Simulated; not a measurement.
Start from `CC[Si](O)(F)F` and change one atom or group to get `O[Si](F)(F)CCl`.

PBE0-D4/def2-TZVP geometries, multiplicity 1. Each molecule was computed in one conformer, which needn't be the lowest.

```
                             property  `CC[Si](O)(F)F`
   LUMO energy (PBE0/def2-TZVPP) / eV             0.62
LUMO energy (ωB97M-V/def2-TZVPP) / eV             2.06
 HOMO–LUMO gap (PBE0/def2-TZVPP) / eV             9.78
HOMO energy (ωB97M-V/def2-TZVPP) / eV           -11.43
  HOMO–LUMO gap (PBE/def2-TZVPP) / eV             7.48
    LUMO energy (PBE/def2-TZVPP) / eV            -0.25
```

**Question.** Give the same properties after the change, and the shifts. (Best estimate.)

**Answer.** Computed: 
```
                             property  `O[Si](F)(F)CCl`  shift
   LUMO energy (PBE0/def2-TZVPP) / eV             -0.09  -0.71
LUMO energy (ωB97M-V/def2-TZVPP) / eV              1.93  -0.13
 HOMO–LUMO gap (PBE0/def2-TZVPP) / eV              8.63  -1.15
HOMO energy (ωB97M-V/def2-TZVPP) / eV            -11.00   0.43
  HOMO–LUMO gap (PBE/def2-TZVPP) / eV              6.13  -1.35
    LUMO energy (PBE/def2-TZVPP) / eV             -1.17  -0.92
```

With PBE0 the HOMO rises by 0.43 eV and the LUMO falls by 0.71 eV, so the gap narrows by about 1.14 eV. PBE moves the HOMO by 0.44 eV and ωB97M-V by 0.43 eV. The zero-point energy changes by -97.0 kJ/mol with -9 modes.

Positive LUMOs are unbound, so they and the gaps depend on the basis.

Wall-clock times of runs on species here (9 to 12 atoms): PBE0-D4/def2-TZVPP single point (2 runs), 3.3 to 3.4 s each; B97M-V/def2-TZVPP single point (2 runs), 9.5 to 10 s each; wB97M-V/def2-TZVPP single point (2 runs), 11 to 13 s each; PBE0-D4/def2-TZVP relaxation (2 runs), 30 to 49 s each; PBE0-D4/def2-TZVP vibrational analysis (2 runs), 2.5 to 3.2 min each. They ran on 4 threads of Arm Neoverse V1 or Arm Neoverse V2. The hosts were shared, and the program was a development build.
